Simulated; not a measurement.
C₄H₁₃GaN₂ (`CN(C)[NH][Ga]([CH3])[CH3]`) at its PBE0-D4/def2-TZVP geometry, where that method's forces vanish. Charge 0, multiplicity 1.

```xyz
20

C    -1.0712    1.4136    1.7050
N     0.1062    0.8551    1.0811
C     1.2203    0.7992    1.9990
N    -0.1622   -0.4082    0.5415
Ga   -0.0533   -0.7734   -1.2527
C    -0.4793   -2.6282   -1.7497
C     0.4639    0.7218   -2.4089
H    -1.8715    1.4850    0.9677
H    -1.4318    0.7963    2.5489
H    -0.8503    2.4145    2.0837
H     2.0996    0.4199    1.4775
H     1.0187    0.1390    2.8634
H     1.4390    1.8004    2.3780
H    -0.4297   -1.0928    1.2477
H    -0.7495   -3.2265   -0.8779
H     0.3763   -3.1013   -2.2383
H    -1.3114   -2.6572   -2.4575
H    -0.3432    0.9747   -3.1013
H     1.3413    0.4719   -3.0102
H     0.6881    1.5963   -1.7969
```

(1) What forces (eV/Å) does PBE-D4/def2-TZVPP give on these atoms in the Gaussian-basis code of the program? (Best estimate.)

## Answers

(1) Computed: 
```
C1  -0.118  0.092  0.029
N2   0.101  0.279 -0.200
C3   0.137  0.024  0.062
N4   0.008 -0.061 -0.192
Ga5  0.006 -0.061 -0.213
C6   0.001  0.019  0.033
C7  -0.003 -0.004  0.032
H8  -0.169  0.017 -0.143
H9  -0.092 -0.138  0.199
H10  0.037  0.205  0.083
H11  0.184 -0.078 -0.098
H12 -0.037 -0.152  0.205
H13  0.051  0.201  0.084
H14 -0.115 -0.306  0.287
H15 -0.052 -0.116  0.166
H16  0.163 -0.082 -0.090
H17 -0.155  0.003 -0.131
H18 -0.149  0.039 -0.123
H19  0.160 -0.052 -0.105
H20  0.044  0.171  0.113
```

Wall times of runs on this molecule (20 atoms): PBE0-D4/def2-TZVPP single point, 2.4 s; PBE-D4/def2-TZVPP single point, 3.3 s; PBE0-D4/def2-TZVP relaxation, 57 s. They ran on one NVIDIA H100 GPU, with 2 threads (processor not recorded). Some GPUs were shared with other jobs. The program was a development build.
